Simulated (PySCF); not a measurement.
Isomers of C2H7GeNO. Method: PBE0-D3(BJ)/def2-SVP geometry optimisation, gas phase (PySCF 2.14.0). Energies are electronic, without zero-point or thermal terms, for one conformer each. No frequencies were run at this level. Point groups hold within 0.08 Å.

Question: Rank from lowest to highest electronic energy at this level (kJ/mol).
A. `[CH3:1][C:2](=[O:3])[GeH2:4][NH2:5]` with C1–C2–Ge4–N5 -21°, C2–Ge4–N5–H -86° and 148°
B. `[CH3:1][GeH2:2][C:3]([NH2:4])=[O:5]` with C1–Ge2–C3–N4 -141°, Ge2–C3–N4–H 180° and 4°

Answer: B (0.0), A (60.7).

As drawn, the lower has a C(=O)–N unit, which the higher lacks.

```json
{"SMILES": "[CH3][GeH2][C](N)=O", "E (Eh)": "-2286.50671", "E rel (kJ/mol)": "0.0", "dipole (D)": "3.01", "point group": "C1", "A, B, C (MHz)": "5620, 2189, 1733"}
{"SMILES": "C[C](=O)[GeH2][NH2]", "E (Eh)": "-2286.48360", "E rel (kJ/mol)": "60.7", "dipole (D)": "3.05", "point group": "C1", "A, B, C (MHz)": "5432, 2243, 1678"}
```

How do the relative energies change in single points at B3LYP/pcSseg-1 (no added dispersion term) on the same geometries?

```csv
SMILES,PBE0-D3(BJ)/def2-SVP (kJ/mol),B3LYP/pcSseg-1 (kJ/mol),shift
[CH3][GeH2][C](N)=O,0.0,0.0,0.0
C[C](=O)[GeH2][NH2],60.7,52.0,-8.7
```

Each column counts from its own lowest isomer. The order is unchanged; the largest shift is 8.7 kJ/mol.

Wall-clock times with 12 atoms in the input: B3LYP/pcSseg-1 NMR shielding (2 runs), 12 to 24 s each; PBE0-D3(BJ)/def2-SVP geometry optimisation (2 runs), 62 s to 3.1 min each. They ran on one thread of Arm Neoverse N1 or Arm Neoverse V2. Each time covers all that its run computed. The hosts were shared, so the times are rough.
